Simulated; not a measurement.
Values are calculated unless marked as measured or tabulated.
The radon ion Rn56+, 30 electrons, occupied as [Ar] 3d10 4s2.

Code: a radial shooting solver on a logarithmic mesh with Libxc functionals. Model: scalar-relativistic Kohn-Sham, PBE, spin-polarised, spherical densities, point nucleus.

Energy parts (eV):
total: -572510.60
kinetic: 666248.83
electron-nucleus: -1326734.37
Hartree: 95962.50
exchange-correlation: -7987.57

Orbitals (lengths in bohr, moments of r in powers of bohr; <r^-3> diverges for s and p1/2):
orbital  occ.  eigenvalue (eV)  <r^-3>      <r>
1s          2        -101931.1       -  0.01503
2s          2        -21182.57       -  0.06309
2p          6        -18450.78   36050  0.05784
3s          2        -7458.286       -   0.1601
3p          6        -6678.302    8932   0.1619
3d         10        -5967.349    1057   0.1460
4s          2        -3687.143       -   0.3152
4p          0        -3390.716    3171   0.3257
5s          0        -2200.060       -   0.5234

The highest occupied level is 4s at -3687.1 eV. Summed over all electrons, <r^2> = 0.7465 bohr^2, which gives a Langevin (diamagnetic) susceptibility term of -0.591 x 10^-6 cm^3/mol. For comparison, the ionisation energy in NIST's Atomic Spectra Database is 3699 eV (theoretical). In exact Kohn-Sham theory the highest level is minus the ionisation energy, but local and semilocal functionals leave it too shallow, through self-interaction and a potential that decays too fast; potentials with the right tail come closer. The density falls to 0.001 e/bohr^3 at r = 0.76 bohr.

Beside tabulated values, note that scalar-relativistic runs lack spin-orbit coupling.

Time and hardware: the run behind this took 0.16 s of wall time on one thread (processor not recorded).
